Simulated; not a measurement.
One change: `BC(C=O)[SiH2]Cl` becomes `O=CC(F)[SiH2]Cl`.

PBE0-D4/def2-TZVP geometries, multiplicity 1. Each molecule was computed in one conformer, which needn't be the lowest.

```csv
property,`BC(C=O)[SiH2]Cl`
HOMO–LUMO gap (B3LYP/def2-TZVPP) / eV,5.14
HOMO energy (PBE0/def2-TZVPP) / eV,-7.71
HOMO energy (PBE/def2-TZVPP) / eV,-6.17
LUMO energy (B3LYP/def2-TZVPP) / eV,-2.33
size of the dipole moment (ωB97M-V/def2-TZVPP) / D,2.63
size of the dipole moment (B3LYP/def2-TZVPP) / D,2.63
```

**Question.** What does the change do to each property? (Best estimate.)

**Answer.** The program gave:
```csv
property,`O=CC(F)[SiH2]Cl`,shift
HOMO–LUMO gap (B3LYP/def2-TZVPP) / eV,5.99,0.85
HOMO energy (PBE0/def2-TZVPP) / eV,-8.01,-0.30
HOMO energy (PBE/def2-TZVPP) / eV,-6.40,-0.23
LUMO energy (B3LYP/def2-TZVPP) / eV,-1.80,0.53
size of the dipole moment (ωB97M-V/def2-TZVPP) / D,0.33,-2.30
size of the dipole moment (B3LYP/def2-TZVPP) / D,0.32,-2.31
```

With PBE0 the HOMO falls by 0.30 eV and the LUMO rises by 0.60 eV, so the gap widens by about 0.90 eV. PBE moves the HOMO by -0.23 eV and ωB97M-V by -0.28 eV. Dipoles are sizes alone; their direction can turn.

B3LYP here is the variant with VWN-RPA as its local correlation; programs differ in this.

Positive LUMOs are unbound, so they and the gaps depend on the basis.

Wall times of runs on species here (10 to 12 atoms): PBE0-D4/def2-TZVPP single point (2 runs), 3.3 to 5 s each; B97M-V/def2-TZVPP single point, 7 s; PBE0-D4/def2-TZVP relaxation (2 runs), 69 to 72 s each; PBE0-D4/def2-TZVP vibrational analysis, 2.5 min. They ran on 4 threads of AMD EPYC 7B13 or Arm Neoverse V1. The hosts were shared, so the times are rough. The program was a development build.
